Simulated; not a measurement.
Series: mixed sandwiches, spin qubits among them. Gas-phase values, no solvent. Each species was relaxed from one start; no search for lower structures was made at this level. Multiplicities of some members were assumed. In the def2 sets, heavy atoms carry core potentials.

Level of theory: PBE0-D3(BJ)/def2-TZVP // r2SCAN-D4/def2-SVP. All candidates: neutral, multiplicity 1.

| Item | Value |
|---|---|
| HOMO–LUMO gap | 5.26 eV |
| LUMO | -0.46 eV |
| HOMO | -5.72 eV |

Say which member has these values.
A) CpTi(C7H7) (troticene)
B) CpCr(C7H7)
C) CpSc(cot)
D) CpY(cot)

D, CpY(cot). The others give CpTi(C7H7) (troticene): 3.84 eV, -1.45 eV, -5.29 eV; CpSc(cot): 5.16 eV, -0.63 eV, -5.80 eV; CpCr(C7H7): 4.55 eV, -0.40 eV, -4.95 eV
